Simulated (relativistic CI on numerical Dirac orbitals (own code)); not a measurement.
**What each ingredient does to the levels of Cf77+**

Base calculation: Dirac-Coulomb-Breit CI, orbitals from a KLI potential per configuration, QED by a radiative potential, unscaled Slater integrals.

Configurations in the expansion (outside the closed core [Ne]): 3s2 3p6 3d3, 3s2 3p5 3d4, 3s 3p6 3d4, 3s2 3p6 3d2 4s, 3s2 3p6 3d2 4p, 3s2 3p6 3d2 4d, 3s2 3p5 3d3 4s, 3s2 3p6 3d2 4f, 3s2 3p5 3d3 4p, 3s2 3p6 3d 4s 4p, 3s 3p6 3d3 4s, 3s2 3p6 3d2 5s, 3p6 3d5, 3p5 3d6, 3p5 3d5 4s, 3s2 3p6 3d 4s2, 3s2 3p6 4s2 4p, 3s2 3p6 4s2 4d. Double excitations out of closed p, d and f shells are left out; levels of such configurations are missing from the list, as are those of other unlisted configurations, and high levels can miss mixing partners. These lack a partner that the ground configuration has and come out too high: 3s2 3p5 3d3 4p.

Variants: (1) configuration mixing switched off. Shifts of the energy above 3s2 3p6 3d3 2D_3/2, in eV, for the lowest level and the first level of each name with at least 55 % of one term (blank where a level changes its place among those of its configuration and J or its character, or is not in the variant):

```json
{"Level": "3s2 3p6 3d3 2D_3/2", "Base": "0.000", "Δ(1)": "0.000"}
{"Level": "3s2 3p6 3d3 4F_5/2", "Base": "262.688", "Δ(1)": "-0.187"}
{"Level": "3s2 3p6 3d3 4F_7/2", "Base": "537.138", "Δ(1)": "-0.323"}
{"Level": "3s2 3p6 3d3 2H_11/2", "Base": "555.749", "Δ(1)": "-0.486"}
{"Level": "3s2 3p6 3d3 2F_7/2", "Base": "570.828", "Δ(1)": "-0.036"}
{"Level": "3s2 3p5 3d4 2K°_15/2", "Base": "957.272", "Δ(1)": "-1.177"}
{"Level": "3s2 3p5 3d4 2I°_13/2", "Base": "972.396", "Δ(1)": "-1.153"}
```

At this charge energies of transitions that change n are usually good to better than 1 %, and those within a shell (Δn = 0) to a few per cent.

Ionisation energy from the two ground configurations alone: base 10331.3 eV. The NIST ASD value (theoretical) is 10330 eV.

LS names give the leading component of a level, which can be under half, so a name can repeat, a term be missing and a line seem to break the LS rules.

Timing: two timed runs behind this took 1.2 s of wall time each, on one thread of Intel Xeon Platinum 8375C (Ice Lake). The hosts were shared, so the times are rough.
